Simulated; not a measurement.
Reactions of H$_{3}$PSe, SMILES `P[SeH]`.

Computed with an electronic-structure code on PBE0-D4/def2-TZVP structures; ΔE is electronic, products minus reactants. CCSD(T)/CBS adds triple-zeta CCSD(T) − MP2 to the extrapolated MP2 energy (def2 sets, frozen cores). This one scheme is used for every species. def2 core potentials past Kr. For Hf, Sb, Se outer-core shells are correlated without core-valence functions, which leaves a few kJ/mol of doubt a bond. Scalar relativity is left out up to krypton. One conformer a species, not always the lowest.

Q: Order these by ΔE at CCSD(T)/CBS, lowest first. (Best estimate.)
A. `P[SeH]` + `CC([SiH3])=C=N` → `CC([SeH])=C=N` + `[SiH3]P`
B. `P[SeH]` + `[OH][SbH2]` → `P[O][SbH2]` + H₂Se
C. `P[SeH]` + `C[S][Hf]([OH])([F])[Cl]` → `[OH][Hf]([F])([Cl])[SeH]` + `CSP`
D. `P[SeH]` + SiH₄ → `[SiH3][SeH]` + PH₃
E. `P[SeH]` + `[BH2][AlH][OH]` → `[OH][AlH][BH][SeH]` + PH₃
F. `P[SeH]` + `O=C([SiH3])O[SiH2]F` → `O=C([SiH3])[SeH]` + `F[SiH2]OP`
G. `P[SeH]` + `O[SiH2][SiH3]` → `O[SiH2][SiH2][SeH]` + PH₃

A: E (-23.9 kcal/mol), G (-12.8 kcal/mol), D (-10.4 kcal/mol), C (-2.9 kcal/mol), B (+6.3 kcal/mol), F (+10.7 kcal/mol), A (+12.7 kcal/mol).

Largest T1 diagnostic: 0.015, for `O=C([SiH3])[SeH]`.

Wall-clock times of runs on species here: PBE0-D4/def2-TZVP vibrational analysis (14 runs), 4.5 s to 1.9 min each. They ran on 2 to 4 threads of various AMD EPYC, Arm Neoverse and Intel Xeon processors (where recorded). Some shared hosts; development build.
